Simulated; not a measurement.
Results of a calculation; reference values are marked as such.
Valence configurations of the dubnium ion Db+ (all share [Rn]). Level of theory: Dirac Kohn-Sham, PBEsol, spin-unpolarised, spherical densities, point nucleus; open shells fill j = l - 1/2 first (a radial shooting solver on a logarithmic mesh with Libxc functionals). Energies are relative to 5f14 6d2 7s2; eigenvalues in eV.

valence               E (eV)  e(5f5/2)  e(5f7/2)  e(6d3/2)  e(7p1/2)  e(7s1/2)
5f14 6d2 7s2           0.000   -33.088   -29.756   -11.223         -   -13.290
5f14 6d1 7s2 7p1       3.554   -36.128   -32.789   -13.243    -9.206   -14.675
5f13 6d2 7s2 7p1      25.068   -41.546   -38.088   -14.593    -9.507   -15.238
5f14 6d1.5 7s2 7p0.5   1.658   -34.595   -31.259   -12.230    -8.679   -13.988
5f14 6d2 7s1 7p1       5.202   -34.249   -30.916   -12.114    -8.719   -13.968
5f12 6d4 7s2          44.997   -43.787   -40.218   -13.697         -   -14.293
5f14 6d2 7p2          10.498   -35.371   -32.036   -12.962    -9.257         -
5f11 6d4 7s2 7p1      80.157   -52.492   -48.797   -17.151    -9.979   -16.159
5f14 6d3 7s1           2.251   -31.363   -28.035   -10.177         -   -12.604
5f12 6d4 7s1 7p1      50.680   -44.911   -41.341   -14.604    -9.237   -14.972

NIST lists [Rn] 5f14 6d2 7s2 as the ground configuration; this level of theory agrees among the configurations tried. The energies are those of spherical spin-averaged densities, not of single terms.

Timing: 10 timed runs behind this took 0.25 to 0.28 s of wall time each (median 0.27 s), on one thread (processor not recorded).
